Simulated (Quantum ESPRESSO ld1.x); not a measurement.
Species: Rn3+. Configuration: [Xe] 4f14 5d9 6s2 6p3 6d1 (not the ground configuration). Method: non-relativistic Kohn-Sham, LDA (Slater exchange, Perdew-Zunger correlation), spin-polarised, spherical densities, point nucleus; open shells are filled with parallel spins first; relativity is left out, which matters for an element this heavy; computed with ld1.x of Quantum ESPRESSO 7.5.

X-ray form factor f0, the Fourier transform of the density (f0(0) = 83):

sin(theta)/lambda (1/angstrom)  f0 (electrons)
0.05                                    81.983
0.1                                     79.249
0.15                                    75.516
0.2                                     71.470
0.25                                    67.521
0.3                                     63.819
0.4                                     57.139
0.5                                     51.242
0.6                                     46.086
0.8                                     37.918
1                                       31.760
1.25                                    25.594
1.5                                     20.842
2                                       15.303

Cost: the run behind this took 1.4 s of wall time on one thread of Intel Xeon at 2.6 GHz. The host was shared with other jobs, which can slow a run.
